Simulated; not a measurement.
Program: an electronic-structure code. Geometries: PBE0-D4/def2-TZVP. ΔE: electronic, gas phase. CBS: MP2 limit from def2 TZ/QZ plus the TZ coupled-cluster correction, frozen cores. This one scheme is used for every species. Functionals use def2-TZVPP. For Se outer-core shells are correlated without core-valence functions, which leaves a few kJ/mol of doubt a bond. Scalar relativity is left out up to krypton. Each species was taken in one conformer, which may not be the lowest.

`[SiH3][AlH][SiH]1CO1` + H₂Se → `[SeH][SiH]1CO1` + `[AlH2][SiH3]`  (cleavage of the Si–Al bond)

```
             level  ΔE (kJ/mol)  difference from CCSD(T)/CBS
       LDA (SPW92)        -40.0                         17.2
         r2SCAN-D4        -51.5                          5.7
        r2SCAN0-D4        -55.6                          1.6
          BHLYP-D4        -59.3                         -2.1
           ωB97X-V        -56.2                          1.0
          PBE-QIDH        -57.1                          0.1
               PBE        -41.2                         16.0
            r2SCAN        -52.3                          4.9
              PBE0        -48.3                          8.9
           LC-ωPBE        -55.6                          1.6
      MP2/def2-SVP        -55.2                          2.0
    MP2/def2-TZVPP        -63.9                         -6.7
CCSD(T)/def2-TZVPP        -53.0                          4.2
    MP2/def2-QZVPP        -66.4                         -9.2
      HF/CBS(def2)        -70.5                        -13.3
     MP2/CBS(def2)        -68.0                        -10.8
       CCSD(T)/CBS        -57.2                            0
```

Largest T1 diagnostic among the species: 0.016.

From BLYP to BHLYP (50 % exact exchange), in def2-TZVPP and without D4, ΔE moves by −12.7 kJ/mol. At CCSD(T), def2-SVP lies +12.9 kJ/mol from the extrapolated value and def2-TZVPP +4.1 kJ/mol. Leaving LDA and LC-ωPBE aside and taking each functional with its dispersion term where it has one, the values, not all of them listed here, spread over 19.5 kJ/mol, from ωB97M-V to PBE-D4.

CCSD(T)/CBS has its own doubt, a few kJ/mol and more with outer-core shells, so smaller differences from it don't rank the levels.

Wall-clock times of runs on species here (3 to 12 atoms): PBE-D4/def2-TZVPP single point (4 runs), 0.8 to 3.2 s each on 2 to 4 threads; CCSD(T)/def2-SVP single point (4 runs), 0.51 to 5.5 s each on 2 to 4 threads; r2SCAN0-D4/def2-TZVPP single point (4 runs), 1.3 to 7 s each on 2 to 4 threads; CCSD(T)/def2-QZVPP single point (2 runs), 3.9 to 7.5 s each on 2 threads, plus one NVIDIA H100 GPU for one of the runs; PBE0-D4/def2-TZVP relaxation (4 runs), 3.7 to 80 s each on 2 to 4 threads; PBE0-D4/def2-TZVP vibrational analysis (4 runs), 4.5 s to 3.2 min each on 2 to 4 threads. They ran on AMD EPYC 7R13 or Arm Neoverse V2 (where recorded). Some hosts and some GPUs were shared, and the program was a development build.
